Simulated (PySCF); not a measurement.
Stepwise substitution at one centre (In OCH3-C2H5). Isolated molecules, 0 K electronic values unless said otherwise. One relaxed conformer stands for each flexible species; it need not be the lowest. Strings in code marks are SMILES.

The S1 excitation (TDA) from two functionals at the same geometries (CAM-B3LYP-D3(BJ)/def2-SVP), both in PySCF: PBE-D3(BJ)/def2-TZVP and CAM-B3LYP-D3(BJ)/def2-TZVP. Excitations are Tamm–Dancoff values on a coarser integration grid. The basis has no diffuse functions, so Rydberg states are missing or too high.

| species | CAM-B3LYP-D3(BJ)/def2-TZVP (eV) |
|---|---|
| 0 of 3 OCH3 replaced by C2H5 (`C[O][In]([O]C)[O]C`) | 4.53 |
| 1 of 3 OCH3 replaced by C2H5 (`[O](C)[In]([CH2]C)[O]C`) | 5.05 |
| 2 of 3 OCH3 replaced by C2H5 (`C[CH2][In]([CH2]C)[O]C`) | 4.73 |
| 3 of 3 OCH3 replaced by C2H5 (`C[CH2][In]([CH2]C)[CH2]C`) | 4.31 |

Problem. What does PBE-D3(BJ)/def2-TZVP give for each?

Solution. 
- 0 of 3 OCH3 replaced by C2H5 (`C[O][In]([O]C)[O]C`): 3.36
- 1 of 3 OCH3 replaced by C2H5 (`[O](C)[In]([CH2]C)[O]C`): 3.81
- 2 of 3 OCH3 replaced by C2H5 (`C[CH2][In]([CH2]C)[O]C`): 3.93
- 3 of 3 OCH3 replaced by C2H5 (`C[CH2][In]([CH2]C)[CH2]C`): 3.78
Over these rows, drawn at random from the members with no instability flagged (it was tested for open shells, ions and some series alone), PBE minus CAM-B3LYP-D3(BJ): mean -0.93 eV, from -1.24 eV to -0.53 eV.
